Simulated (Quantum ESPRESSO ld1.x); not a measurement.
ld1.x (Quantum ESPRESSO 7.5) input

```
 &input
    atom='Fm',
    iswitch=1,
    rel=2,
    dft='PBESOL',
    config='[Ar] 3d10 4s2 4p3',
    rel_dist='average',
    verbosity='high',
    lsmall=.true.,
    prefix='ld1',
    max_out_wfc=37,
    file_charge='ld1.rho',
 /
```

It prints (banner and zero overlaps left out):

```
     Program LD1 v.7.5 starts

     --------------------------- All-electron run ----------------------------

     dirac relativistic calculation

     atomic number is100.00
     dft =PBESOL   lsd =0 sic =0 latt =0  beta=0.20 tr2=1.0E-14
     Exchange-correlation= PBESOL
                           (   1   4  10   8   0   0   0)
     mesh =2153 r(mesh) = 100.56757 a.u. xmin = -8.00 dx = 0.00800
     1 Ry =  13.60569312 eV, c = 137.03599908

     n l j   nl                  e(Ry)          e(Ha)          e(eV)
     Spin orbit split results
     1 0 0.5 1S 1( 2.00)  -10796.351065362   -5398.175532681-146891.8394434
     2 0 0.5 2S 1( 2.00)   -2337.861469977   -1168.930734988 -31808.2257246
     2 1 0.5 2P 1( 2.00)   -2270.907544288   -1135.453772144 -30897.2711583
     2 1 1.5 2P 1( 4.00)   -1839.119266648    -919.559633324 -25022.4923586
     3 0 0.5 3S 1( 2.00)    -824.827584987    -412.413792494 -11222.3510007
     3 1 0.5 3P 1( 2.00)    -795.756604493    -397.878302246 -10826.8201613
     3 1 1.5 3P 1( 4.00)    -690.009444192    -345.004722096  -9388.0567496
     3 2 1.5 3D 1( 4.00)    -647.939927533    -323.969963767  -8815.6718162
     3 2 2.5 3D 1( 6.00)    -627.290005298    -313.645002649  -8534.7153112
     4 0 0.5 4S 1( 2.00)    -403.271335248    -201.635667624  -5486.7860327
     4 1 0.5 4P 1( 1.00)    -390.379710719    -195.189855360  -5311.3865455
     4 1 1.5 4P 1( 2.00)    -353.313698086    -176.656849043  -4807.0777523
     Averaged results
     1 0     1S 1( 2.00)  -10796.351065362   -5398.175532681-146891.8394434
     2 0     2S 1( 2.00)   -2337.861469977   -1168.930734988 -31808.2257246
     2 1     2P 1( 6.00)   -1983.048692528    -991.524346264 -26980.7519585
     3 0     3S 1( 2.00)    -824.827584987    -412.413792494 -11222.3510007
     3 1     3P 1( 6.00)    -725.258497625    -362.629248813  -9867.6445535
     3 2     3D 1(10.00)    -635.549974192    -317.774987096  -8647.0979132
     4 0     4S 1( 2.00)    -403.271335248    -201.635667624  -5486.7860327
     4 1     4P 1( 3.00)    -365.669035631    -182.834517815  -4975.1806834

     final scf error:  9.3E-16 reached in  19 iterations

     Etot =  -61776.376713 Ry,  -30888.188356 Ha, -840510.423802 eV

     Ekin =   82242.808109 Ry,   41121.404055 Ha, 1118970.408707 eV
     Encl = -152849.178859 Ry,  -76424.589429 Ha,-2079619.021656 eV
     Eh   =    9586.139482 Ry,    4793.069741 Ha,  130426.072027 eV
     Exc  =    -756.145445 Ry,    -378.072722 Ha,  -10287.882881 eV

     normalization and overlap integrals

     s(1S/1S) =  1.000000  <r> =   0.0120  <r2> =    0.0002  r(max) =   0.0069
     LC norm =  0.84394914 + SC norm =  0.15605086 =  1.00000000
     s(2S/2S) =  1.000000  <r> =   0.0493  <r2> =    0.0030  r(max) =   0.0422
     LC norm =  0.96248811 + SC norm =  0.03751189 =  1.00000000
     s(2P/2P) =  1.000000  <r> =   0.0394  <r2> =    0.0020  r(max) =   0.0302
     LC norm =  0.96239787 + SC norm =  0.03760213 =  1.00000000
     s(2P/2P) =  1.000000  <r> =   0.0508  <r2> =    0.0031  r(max) =   0.0396
     LC norm =  0.96939968 + SC norm =  0.03060032 =  1.00000000
     s(3S/3S) =  1.000000  <r> =   0.1272  <r2> =    0.0187  r(max) =   0.1194
     LC norm =  0.98657176 + SC norm =  0.01342824 =  1.00000000
     s(3P/3P) =  1.000000  <r> =   0.1187  <r2> =    0.0166  r(max) =   0.1102
     LC norm =  0.98664699 + SC norm =  0.01335301 =  1.00000000
     s(3P/3P) =  1.000000  <r> =   0.1378  <r2> =    0.0220  r(max) =   0.1294
     LC norm =  0.98861893 + SC norm =  0.01138107 =  1.00000000
     s(3D/3D) =  1.000000  <r> =   0.1179  <r2> =    0.0162  r(max) =   0.0986
     LC norm =  0.98880651 + SC norm =  0.01119349 =  1.00000000
     s(3D/3D) =  1.000000  <r> =   0.1233  <r2> =    0.0176  r(max) =   0.1034
     LC norm =  0.98926624 + SC norm =  0.01073376 =  1.00000000
     s(4S/4S) =  1.000000  <r> =   0.2528  <r2> =    0.0723  r(max) =   0.2513
     LC norm =  0.99381327 + SC norm =  0.00618673 =  1.00000000
     s(4P/4P) =  1.000000  <r> =   0.2473  <r2> =    0.0697  r(max) =   0.2453
     LC norm =  0.99390271 + SC norm =  0.00609729 =  1.00000000
     s(4P/4P) =  1.000000  <r> =   0.2742  <r2> =    0.0854  r(max) =   0.2744
     LC norm =  0.99455117 + SC norm =  0.00544883 =  1.00000000

     LC charge = 32.17763726 + SC charge =  0.82236274 = 33.00000000

     ------------------------ End of All-electron run ------------------------
```

Run on one thread of a shared host, so times are rough (Intel(R) Xeon(R) Processor @ 2.60GHz): 0.58 s of CPU time, 0.6 s wall, 19 iterations on 2153 mesh points.
